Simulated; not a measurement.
Gas-phase electronic energies from the program, PBE0-D4/def2-TZVP geometries. CCSD(T)/CBS adds triple-zeta CCSD(T) − MP2 to the extrapolated MP2 energy (def2 sets, frozen cores). This one scheme is used for every species. Functionals use def2-TZVPP. B3LYP here is the variant with VWN-RPA as its local correlation; programs differ in this. One conformer a species, not always the lowest.

`CB(N)F` + `N=C1O[SiH]1O` → `CO[SiH]1OC1=N` + `NBF`  (substitution at a C–B bond)

| level | ΔE (kJ/mol) |
| --- | --- |
| r2SCAN-D4 | 102.9 |
| B3LYP | 95.1 |
| CCSD(T)/def2-TZVPP | 98.4 |
| MP2/def2-QZVPP | 104.1 |

(1) What does CCSD(T)/CBS give? (Estimate.)

Largest T1 diagnostic among the species: 0.016.

## Answers

(1) Computed: +100.7 kJ/mol. The listed levels differ from it by 2.2, -5.6, -2.3, 3.4 kJ/mol.

In def2-TZVPP, CCSD(T) changes the Hartree–Fock value by +9.3 kJ/mol (the triples alone add −0.1 kJ/mol) and MP2 changes it by +14.0 kJ/mol.

CCSD(T)/CBS has its own doubt, a few kJ/mol and more with outer-core shells, so smaller differences from it don't rank the levels.

Wall times of runs on species here (6 to 11 atoms): PBE0-D4/def2-TZVPP single point (4 runs), 0.45 to 3 s each on 2 to 4 threads; CCSD(T)/def2-QZVPP single point, 2.8 min on 2 threads. They ran on various AMD EPYC, Arm Neoverse and Intel Xeon processors (where recorded). Some hosts were shared, and the program was a development build.
